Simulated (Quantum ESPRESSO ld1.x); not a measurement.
The numbers below are computed, except where a source is named.
Problem. Species: At IV. Configuration: [Hg] 6p2. Level of theory: Dirac Kohn-Sham, BLYP, spin-unpolarised, spherical densities, point nucleus; open shells fill j = l - 1/2 first (ld1.x of Quantum ESPRESSO 7.5). Some entries of the table are withheld. Estimate them.

orbital,occ.,eigenvalue (hartree),<r^2> (bohr^2),<r> (bohr)
1s1/2,2,-3520.4452,0.0003248,0.01528
2s1/2,2,-638.4750,0.004850,0.06355
2p1/2,2,-613.9407,(1),(2)
2p3/2,4,-518.3381,(3),(4)
3s1/2,2,-156.5503,0.03139,0.1652
3p1/2,2,-145.4633,0.02843,0.1559
3p3/2,4,-123.9114,0.03470,0.1728
3d3/2,4,(5),0.02632,0.1498
3d5/2,6,(6),0.02801,0.1548
4s1/2,2,-37.6720,0.1489,0.3630
4p1/2,2,-32.8125,0.1503,0.3632
4p3/2,4,-27.4289,0.1803,0.3983
4d3/2,4,-19.5670,0.1847,0.4000
4d5/2,6,-18.5636,0.1948,0.4110
4f5/2,6,-8.3175,0.2044,0.4149
4f7/2,8,-8.0787,0.2102,0.4208
5s1/2,2,-7.8921,0.6965,0.7888
5p1/2,2,-6.1559,0.7831,0.8342
5p3/2,4,-5.0559,0.9521,0.9198
5d3/2,4,-2.5895,1.377,1.097
5d5/2,6,-2.4441,1.468,1.132
6s1/2,2,-1.7031,3.860,1.859
6p1/2,2,-1.2748,5.051,2.123
6p3/2,0,-1.1236,6.154,2.345

Solution. 
(1) 2p1/2 <r^2> (bohr^2): 0.003394
(2) 2p1/2 <r> (bohr): 0.05195
(3) 2p3/2 <r^2> (bohr^2): 0.004571
(4) 2p3/2 <r> (bohr): 0.06125
(5) 3d3/2 eigenvalue (hartree): -105.9094
(6) 3d5/2 eigenvalue (hartree): -101.3790

Time and hardware: the calculation behind this took 2 s on one thread (processor not recorded).
